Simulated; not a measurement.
Input (B3LYP-D3(BJ)/def2-TZVP):

Input:
```yaml
crystal:
  periodic: [false, false, false]
  atoms:
    - {symbol: F, position_ang: [-0.63991614, 1.14291858, -0.29371887]}
    - {symbol: C, position_ang: [-0.20587086, 0.04889421, 0.48393876]}
    - {symbol: F, position_ang: [-0.78933590, -1.02741158, -0.21559043]}
    - {symbol: Cl, position_ang: [1.61666163, -0.09281328, 0.03074681]}
basis:
  gaussian:
    orbitals: def2-TZVP
hamiltonian:
  xc: b3lyp
  dispersion: d3bj
total_charge: -1
relax: {f_tol: 0.002, max_steps: 150}
```

Output:

```
WARN dft: RAYON_NUM_THREADS=1 ignored (pool sized by the plan → 1); use --threads N
Functional definition: B3LYP
integrals: 0.04 GiB planned
755 factors; their error is unknown
mean field: 0.41 GiB planned
mean field evaluation 1: about -18995.6704 eV, gradient 2.3e1 eV
mean field evaluation 2: about -18995.2704 eV, gradient 2.8e1 eV
mean field evaluation 4: about -18996.6451 eV, gradient 1.2e0 eV
mean field evaluation 8: about -18996.6942 eV, gradient 2.6e-1 eV
mean field evaluation 16: about -18996.6943 eV, gradient 7.3e-5 eV
mean field -18996.69425358 eV, -698.1156373973 hartree, gradient 1.3e-5 eV, S^2 0.000000; 0 other end points of the search recorded, 0 dependent functions left out
the calculation of the forces begins
reference -18996.69442504 eV, -698.1156436984 hartree; 21, 21 occupied and 109, 109 virtual orbitals, 755 factors
relax step   1: F+E_penalty+E_count = -18996.79298145 eV  Δ(F+E_penalty+E_count) = +0.000e0 eV  max|allowed force component| = 1.298e0 eV/Å  Δτ_max = 0.0000 Å  (28 SCF iters, accepted)
these checks for a lower state are left out or cut short: starts, cluster_reference, orbital_swaps, neighbouring_geometries, increment
integrals: 0.04 GiB planned
755 factors; their error is unknown
mean field: 0.40 GiB planned
mean field -18996.74710473 eV, -698.1175796412 hartree, gradient 1.4e-5 eV, S^2 0.000000; 0 other end points of the search recorded, 0 dependent functions left out
the calculation of the forces begins
reference -18996.74727707 eV, -698.1175859746 hartree; 21, 21 occupied and 109, 109 virtual orbitals, 755 factors
relax step   2: F+E_penalty+E_count = -18996.84603253 eV  Δ(F+E_penalty+E_count) = -5.305e-2 eV  max|allowed force component| = 1.113e0 eV/Å  Δτ_max = 0.0511 Å  (31 SCF iters, accepted)
these checks for a lower state are left out or cut short: starts, cluster_reference, orbital_swaps, neighbouring_geometries, increment
integrals: 0.04 GiB planned
755 factors; their error is unknown
mean field: 0.40 GiB planned
mean field evaluation 32: about -18996.8039 eV, gradient 1.5e-5 eV
mean field -18996.80393563 eV, -698.1196681382 hartree, gradient 1.5e-5 eV, S^2 0.000000; 0 other end points of the search recorded, 0 dependent functions left out
the calculation of the forces begins
reference -18996.80410880 eV, -698.1196745022 hartree; 21, 21 occupied and 109, 109 virtual orbitals, 755 factors
relax step   3: F+E_penalty+E_count = -18996.90219407 eV  Δ(F+E_penalty+E_count) = -5.616e-2 eV  max|allowed force component| = 6.771e-1 eV/Å  Δτ_max = 0.0458 Å  (31 SCF iters, accepted)
these checks for a lower state are left out or cut short: starts, cluster_reference, orbital_swaps, neighbouring_geometries, increment
integrals: 0.04 GiB planned
755 factors; their error is unknown
mean field: 0.40 GiB planned
mean field -18996.86242149 eV, -698.1218174537 hartree, gradient 1.7e-5 eV, S^2 0.000000; 0 other end points of the search recorded, 0 dependent functions left out
the calculation of the forces begins
reference -18996.86259547 eV, -698.1218238475 hartree; 21, 21 occupied and 109, 109 virtual orbitals, 755 factors
relax step   4: F+E_penalty+E_count = -18996.95947457 eV  Δ(F+E_penalty+E_count) = -5.728e-2 eV  max|allowed force component| = 4.195e-1 eV/Å  Δτ_max = 0.0803 Å  (30 SCF iters, accepted)
these checks for a lower state are left out or cut short: starts, cluster_reference, orbital_swaps, neighbouring_geometries, increment
integrals: 0.04 GiB planned
755 factors; their error is unknown
mean field: 0.40 GiB planned
mean field -18996.88774244 eV, -698.1227479815 hartree, gradient 2.3e-5 eV, S^2 0.000000; 0 other end points of the search recorded, 0 dependent functions left out
the calculation of the forces begins
reference -18996.88791823 eV, -698.1227544419 hartree; 21, 21 occupied and 109, 109 virtual orbitals, 755 factors
relax step   5: F+E_penalty+E_count = -18996.98396127 eV  Δ(F+E_penalty+E_count) = -2.449e-2 eV  max|allowed force component| = 7.005e-2 eV/Å  Δτ_max = 0.0844 Å  (30 SCF iters, accepted)
these checks for a lower state are left out or cut short: starts, cluster_reference, orbital_swaps, neighbouring_geometries, increment
integrals: 0.04 GiB planned
755 factors; their error is unknown
mean field: 0.40 GiB planned
mean field -18996.88813031 eV, -698.1227622356 hartree, gradient 1.4e-5 eV, S^2 0.000000; 0 other end points of the search recorded, 0 dependent functions left out
the calculation of the forces begins
reference -18996.88830637 eV, -698.1227687057 hartree; 21, 21 occupied and 109, 109 virtual orbitals, 755 factors
relax step   6: F+E_penalty+E_count = -18996.98425799 eV  Δ(F+E_penalty+E_count) = -2.967e-4 eV  max|allowed force component| = 2.332e-2 eV/Å  Δτ_max = 0.0141 Å  (32 SCF iters, accepted)
these checks for a lower state are left out or cut short: starts, cluster_reference, orbital_swaps, neighbouring_geometries, increment
integrals: 0.04 GiB planned
755 factors; their error is unknown
mean field: 0.40 GiB planned
mean field -18996.88812750 eV, -698.1227621323 hartree, gradient 1.4e-5 eV, S^2 0.000000; 0 other end points of the search recorded, 0 dependent functions left out
the calculation of the forces begins
reference -18996.88830351 eV, -698.1227686008 hartree; 21, 21 occupied and 109, 109 virtual orbitals, 755 factors
relax step   7: F+E_penalty+E_count = -18996.98429029 eV  Δ(F+E_penalty+E_count) = -3.229e-5 eV  max|allowed force component| = 1.944e-3 eV/Å  Δτ_max = 0.0034 Å  (33 SCF iters, accepted)
integrals: 0.04 GiB planned
755 factors; their error is unknown
mean field: 0.40 GiB planned
mean field evaluation 64: about -18996.8881 eV, gradient 6.2e-5 eV
mean field -18996.88812750 eV, -698.1227621323 hartree, gradient 1.4e-5 eV, S^2 0.000000; 1 other end points of the search recorded, 0 dependent functions left out
the calculation of the forces begins
reference -18996.88830351 eV, -698.1227686008 hartree; 21, 21 occupied and 109, 109 virtual orbitals, 755 factors
Total energy: -18996.98446630 eV, -698.1263025180 hartree
Atom 0 at    -0.679802     1.119911    -0.293163 Å, force    -0.001171     0.000121     0.000232 eV/Å
Atom 1 at    -0.347453     0.059976     0.514939 Å, force     0.001944    -0.000354    -0.001420 eV/Å
Atom 2 at    -0.825851    -0.999419    -0.217042 Å, force    -0.001130     0.000215     0.000348 eV/Å
Atom 3 at     1.834644    -0.108880     0.000642 Å, force     0.000358     0.000018     0.000840 eV/Å
Dipole moment:    -0.407093     0.020683    -0.205526 e Å
```
